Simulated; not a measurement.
Np4+, configuration [Rn] 5f3. Calculated with a radial shooting solver on a logarithmic mesh with Libxc functionals: scalar-relativistic Kohn-Sham, BLYP, spin-polarised, spherical densities, finite nucleus; open shells are filled with parallel spins first (spin-orbit coupling, left out, can overturn this in heavy ions); Fermi nuclear charge, rms radius 5.7436 fm.

Normalised radial functions P(r) = r R(r), r in bohr:

r         5d down  6s down  5f down
0.001118   0.0000   0.0755   0.0000
0.001502   0.0001   0.0897   0.0000
0.002004   0.0002   0.1042   0.0000
0.002694   0.0004   0.1186   0.0000
0.003622   0.0008   0.1304   0.0000
0.004831   0.0018   0.1357   0.0000
0.006496   0.0038   0.1301   0.0000
0.008664   0.0080   0.1077   0.0001
0.01165    0.0167   0.0615   0.0002
0.01554    0.0337  -0.0080   0.0007
0.02089    0.0665  -0.0965   0.0018
0.02786    0.1228  -0.1747   0.0048
0.03745    0.2147  -0.2014   0.0126
0.04996    0.3351  -0.1281   0.0301
0.06716    0.4572   0.0546   0.0683
0.08958    0.4932   0.2428   0.1380
0.1204     0.3284   0.2575   0.2504
0.1619    -0.0859  -0.0159   0.3846
0.216     -0.5511  -0.3461   0.4706
0.2904    -0.6873  -0.3047   0.4089
0.3873    -0.2164   0.1920   0.1357
0.5207     0.6405   0.5745  -0.3101
0.6945     1.2136   0.2370  -0.7269
0.9337     1.1447  -0.5707  -0.9377
1.245      0.6781  -1.0171  -0.8785
1.674      0.2509  -0.8303  -0.6427
2.233      0.0576  -0.3958  -0.3733
3.002      0.0067  -0.1040  -0.1596
4.004      0.0004  -0.0145  -0.0475
5.384      0.0000  -0.0008  -0.0076

5d down: eigenvalue -142.30 eV, 2 radial nodes at r = 0.154, 0.419 bohr, <r> = 0.857 bohr, 90 % of the charge inside 1.25 bohr. 6s down: eigenvalue -85.688 eV, 5 radial nodes at r = 0.0151, 0.0622, 0.160, 0.352, 0.761 bohr, <r> = 1.41 bohr, 90 % of the charge inside 2.00 bohr. 5f down (empty): eigenvalue -40.253 eV, 1 radial node at r = 0.427 bohr, <r> = 1.28 bohr, 90 % of the charge inside 2.02 bohr.

Time and hardware: the run behind this needed 0.36 s of wall time on one thread (processor not recorded).
